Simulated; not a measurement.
Correlation energies from several functionals, in hartree. Species: Ne [Ne]; Tl2+ [Xe] 4f14 5d10 6s1; Se23+ [Ne] 3s1; Re [Xe] 4f14 5d5 6s2. Calculated with a radial shooting solver on a logarithmic mesh with Libxc functionals: non-relativistic Kohn-Sham, PBE, spin-polarised, spherical densities, point nucleus. Every spin shell is full or empty, so the densities are truly spherical. Functionals are evaluated on that one density, not self-consistently.

functional        Ne     Tl2+     Se23+       Re
PW92        -0.74030  -8.3462   -1.2373  -7.6678
VWN5        -0.74387  -8.3804   -1.2421  -7.7000
PZ          -0.73766  -8.3526   -1.2385  -7.6677
Wigner      -0.51481  -4.2791  -0.57068  -3.9486
Chachiyo    -0.72476  -8.2560   -1.2256  -7.5774
PBE         -0.34699  -4.9159  -0.45128  -4.4751
LYP         -0.38302  -4.3363  -0.53696  -3.9926
P86         -0.38520  -5.5163  -0.64170  -5.0398
PW91        -0.37838  -5.2737  -0.53823  -4.8066
AM05        -0.66533  -7.8701   -1.1207  -7.2157
TPSS        -0.35036  -4.9123  -0.45316  -4.4725
revTPSS     -0.36123  -4.9513  -0.45953  -4.5136
r2SCAN      -0.34622  -4.9532  -0.46078  -4.5552
B95         -0.38777  -6.1055  -0.66598  -5.5422
Tao-Mo      -0.31120  -4.8075  -0.41476  -4.3703

Run times: 4 timed runs behind this needed 0.09 to 0.28 s of wall time each, on one thread (processor not recorded).
